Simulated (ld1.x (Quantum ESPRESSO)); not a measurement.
# radium TM: all-electron and pseudo phase curves

- Element: Ra
- Generator: ld1.x (Quantum ESPRESSO) 7.5
- Type: norm-conserving Troullier–Martins (Kleinman–Bylander form)
- Functional: PBE
- Relativity: scalar-relativistic
- Frozen core: [Xe] 4f14 5d10
- Valence charge: 10
- Reference configuration: 6s2 6p6 6d0 7s2 7p0
- Partial waves: 6s (bound): rc 1.75 bohr; 6p (bound): rc 3.40 bohr; 6d (bound, empty): rc 4.20 bohr
- Local potential: the d channel
- Core correction: none

Occupied shells without a wave of their own: 7s. They enter only through the test configuration that unscreens the potential.

The phase is arctan(r·u′/u) with u = r·R(r), unwrapped; energies in Ry, scanned from -5 to 5 Ry. A pole is an energy at which the radial function vanishes at the test radius. The pseudo phase is shifted by a multiple of π to meet the all-electron one at the reference energy, and phase errors are pseudo minus all-electron; the curves can meet again beyond the range given. Levels narrower than the energy grid can be missing from the lists of poles.

| channel | radius (bohr) | reference energy (Ry) | poles, all-electron | poles, pseudo | unbroken range about the reference energy with phases within 0.05 rad | phase error 1 Ry above the reference energy (rad) |
| --- | --- | --- | --- | --- | --- | --- |
| s | 4.56 | -2.57 | 0.44, 3.53 | 0.17, 1.52, 4.67 | below -0.6 | -0.000 |
| p | 4.56 | -1.22 | -1.19, 1.20, 4.58 | -1.19, 1.09, 4.01 | below 0.0 | -0.013 |
| d | 4.56 | -0.10 | 0.21, 2.51 | 0.21, 2.39 | below 1.0 | -0.031 |

The potential misses its own reference levels by up to 0.5 eV.

Phases in the p channel:

```tsv
E (Ry)	all-electron	pseudo
-5.00	1.469	1.469
-4.48	1.463	1.463
-3.96	1.455	1.455
-3.44	1.446	1.446
-2.92	1.434	1.434
-2.40	1.417	1.417
-1.88	1.389	1.389
-1.36	1.292	1.292
-0.84	-1.808	-1.809
-0.32	-1.999	-2.006
0.20	-3.527	-3.666
0.72	-4.562	-4.590
1.24	-4.721	-4.746
1.76	-4.822	-4.873
2.28	-5.012	-5.390
2.80	-6.847	-7.557
3.32	-7.666	-7.765
3.84	-7.782	-7.837
4.36	-7.837	-7.888
4.88	-7.877	-7.951
```

Time and hardware: the run behind this took 2.4 s of wall time on one thread (processor not recorded).
